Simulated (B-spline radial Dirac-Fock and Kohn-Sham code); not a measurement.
## Cross section and asymmetry of the 5p3/2 subshell of Fr⁵⁺

System: the Fr⁵⁺ ion, 1s2 2s2 2p6 3s2 3p6 3d10 4s2 4p6 4d10 4f14 5s2 5p6 5d10 6s2 6p2. The computed 5p3/2 threshold is 207.3 eV; without correlation, outer thresholds are uncertain by 1 to 2 eV. With an open shell the threshold is an average over the terms of the final ion.

The run's input, task.json:

```json
{"items": [{
  "Z": 87,
  "q": 5,
  "cfg": [[1, 0, 2], [2, 0, 2], [2, 1, 6], [3, 0, 2], [3, 1, 6], [3, 2, 10], [4, 0, 2], [4, 1, 6], [4, 2, 10], [4, 3, 14], [5, 0, 2], [5, 1, 6], [5, 2, 10], [6, 0, 2], [6, 1, 2]],
  "A": 223,
  "rrms": 5.6951,
  "do": ["binding", "quiet", "photo", "scan"],
  "hv": [44.3, 52.9, 85.6, 92.6, 114.0, 130.0, 492.0, 625.0, 651.0, 1400.0, 1560.0, 1670.0, 2330.0, 2570.0, 2890.0, 3350.0, 5430.0, 5890.0, 14900.0, 20000.0, 40100.0, 48200.0, 78400.0, 91200.0]
}]}
```

Run with: `python xray_run.py task.json out`

Level of theory: a relativistic central-field model (Hartree-Slater potential of the initial state, Latter tail, multipole expansion of the photon field, Dirac-Fock thresholds); a B-spline atomic structure program. Interchannel coupling and autoionising resonances are not included, so magnitudes near threshold are approximate.

Question: How do σ and β run from threshold to 400 eV kinetic energy?

Answer: The cross section shows no minimum in this range. It is largest at the lowest energy, 0.300 Mb. β ranges from -0.51 (at 27.4 eV) to 0.74.

```csv
kinetic energy (eV),σ (Mb),β
1.5,0.300,-0.46
1.9,0.299,-0.46
2.3,0.298,-0.46
2.9,0.297,-0.46
3.7,0.295,-0.47
4.6,0.293,-0.47
5.7,0.291,-0.47
7.2,0.288,-0.48
9.0,0.284,-0.49
11.2,0.279,-0.49
14.0,0.275,-0.50
17.5,0.269,-0.50
21.9,0.262,-0.51
27.4,0.253,-0.51
34.2,0.244,-0.51
42.8,0.233,-0.49
53.5,0.221,-0.46
66.9,0.208,-0.41
83.7,0.194,-0.33
104.7,0.180,-0.22
130.9,0.166,-0.09
163.6,0.151,0.06
204.6,0.135,0.23
255.8,0.118,0.40
319.9,0.102,0.57
400.0,0.0865,0.74
```

Run: 11 s of CPU time on 1 thread of Neoverse-N1 (shared host), peak memory 0.43 GiB.
